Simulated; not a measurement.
All-electron atom: Sb2+ in [Kr] 4d(3/2: 4, 5/2: 5) 5s2 5p(1/2: 2, 3/2: 0) (not the ground configuration).

Method: Dirac Kohn-Sham, relativistic LDA (MacDonald-Vosko exchange, VWN5 correlation), spin-unpolarised, spherical densities, finite nucleus; Fermi nuclear charge, rms radius 4.6802 fm; computed with a radial shooting solver on a logarithmic mesh with Libxc functionals.

Energy parts (hartree):
part                        energy
total                  -6466.77544
kinetic                 6804.54406
electron-nucleus      -15655.12609
Hartree                 2538.71679
exchange-correlation    -154.91020

Orbitals (lengths in bohr, moments of r in powers of bohr; <r^-3> diverges for s and p1/2; r(max) is where P^2 peaks):
orbital  occ.  eigenvalue (hartree)   <1/r>  <r^-3>   r(max)      <r^4>
1s1/2       2             -1107.405   54.11       -  0.01842  3.169e-06
2s1/2       2             -169.5601   12.59       -   0.1042  0.0005449
2p1/2       2             -158.9245   12.58       -  0.07999  0.0003490
2p3/2       4             -149.7577   11.68    4567  0.08460  0.0004125
3s1/2       2             -34.03976   4.462       -   0.3010    0.02409
3p1/2       2             -29.65425   4.377       -   0.2870    0.02315
3p3/2       4             -27.96109   4.155   860.3   0.2975    0.02638
3d3/2       4             -20.15085   4.009   136.5   0.2424    0.02206
3d5/2       6             -19.79705   3.952   127.0   0.2454    0.02298
4s1/2       2              -6.38535   1.781       -   0.7223     0.7310
4p1/2       2              -4.88724   1.670       -   0.7439     0.9341
4p3/2       4              -4.56515   1.598   163.8   0.7683      1.070
4d3/2       4              -2.16852   1.338   19.09   0.8338      2.349
4d5/2       5              -2.12012   1.320   17.60   0.8427      2.465
5s1/2       2              -1.17733  0.6472       -    1.795      31.06
5p1/2       2              -0.83583  0.5547       -    2.036      56.90
5p3/2       0              -0.79847  0.5342   19.02    2.108      64.67

The highest occupied level is 5p1/2 at -22.744 eV. Summed over all electrons, <r^2> = 40.56 bohr^2, which gives a Langevin (diamagnetic) susceptibility term of -32.1 x 10^-6 cm^3/mol. The electron density at the nucleus is 2.066e+05 e/bohr^3.

The run behind this took 0.16 s on one thread (processor not recorded).
